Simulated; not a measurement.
Reaction (redistribution): `CO[SiH2]C[SiH3]` + `FC[BH][AlH2]` → `CO[SiH2][BH][AlH2]` + `FCC[SiH3]`

Program: an electronic-structure code. Geometries: PBE0-D4/def2-TZVP. ΔE: electronic, gas phase. CCSD(T)/CBS is the MP2 limit (def2-TZVPP, def2-QZVPP) plus CCSD(T) − MP2 in def2-TZVPP, frozen cores. Functionals use def2-TZVPP. One conformer a species, not always the lowest. Close contacts that the SMILES don't draw, and that count in the energies: Al···F 2.14 Å in `FC[BH][AlH2]`.

```csv
level,ΔE (eV)
PBE0-D4,0.74
ωB97X-V,0.80
r2SCAN,0.85
PBE0,0.73
```

**Question.** What does CCSD(T)/CBS give? (Best estimate.)

**Answer.** The program gave: +0.81 eV. The listed levels differ from it by -0.07, -0.01, 0.04, -0.08 eV.

Largest T1 diagnostic among the species: 0.013.

In def2-TZVPP, CCSD(T) changes the Hartree–Fock value by +0.11 eV (the triples alone add +0.03 eV) and MP2 changes it by +0.19 eV.

CCSD(T)/CBS has its own doubt, a few kJ/mol and more with outer-core shells, so smaller differences from it don't rank the levels.

Wall times of runs on species here: PBE0-D4/def2-TZVP vibrational analysis (2 runs), 97 s to 3.3 min each. They ran on 2 threads of AMD EPYC 7B13 or Arm Neoverse V1. Shared hosts; development build.
